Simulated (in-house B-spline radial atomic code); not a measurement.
Inner levels of livermorium as electrons are removed. A shift is the extra binding of the orbital against the neutral atom ([Rn] 5f14 6d10 7s2 7p4). Computed with an all-electron radial atomic-structure program (B-spline basis): non-relativistic Hartree-Fock, average of the configuration, point nuclei.

For ions that NIST doesn't list, the configuration is carried over from the isoelectronic series.

This level leaves out relativity, spin-orbit splitting included, which matters for heavy ions.

```csv
ion,configuration,shift of 1s (eV),radius of 1s (bohr),Σ<r²> (bohr²),change of density at nucleus (bohr⁻³)
Lv105+,[Ne] 3s1,11862.5,0.013006,0.038623,-18061.7
Lv106+,[He] 2s2 2p6,12149.4,0.013006,0.021543,-34147.7
Lv107+,[He] 2s2 2p5,12852.8,0.013001,0.019004,-33059.3
Lv108+,[He] 2s2 2p4,?,?,?,?
Lv109+,[He] 2s2 2p3,14271.9,0.012991,0.014037,-30857.4
Lv110+,[He] 2s2 2p2,?,?,?,?
Lv111+,[He] 2s2 2p1,15707.1,0.012981,0.0092163,-28622
Lv112+,[He] 2s2,16430.9,0.012976,0.0068585,-27491.8
Lv113+,[He] 2s1,?,?,?,?
Lv114+,1s2,17670.7,0.012973,0.00044898,-147168
Lv115+,1s1,19639,0.012931,0.00022295,-638309
```

Problem. Fill in the row of Lv108+.

Solution. shift of 1s (eV): 13560.3; radius of 1s (bohr): 0.012996; Σ<r²> (bohr²): 0.016502; change of density at nucleus (bohr⁻³): -31962.5.

Problem. Fill in the row of Lv110+.

Solution. shift of 1s (eV): 14987.5; radius of 1s (bohr): 0.012986; Σ<r²> (bohr²): 0.011609; change of density at nucleus (bohr⁻³): -29743.9.

Problem. Fill in the row of Lv113+.

Solution. shift of 1s (eV): 17049.5; radius of 1s (bohr): 0.012975; Σ<r²> (bohr²): 0.0036381; change of density at nucleus (bohr⁻³): -87008.2.

Timing: 12 timed runs behind this needed 0.01 to 0.14 s of wall time each (median 0.03 s), on one thread (processor not recorded).
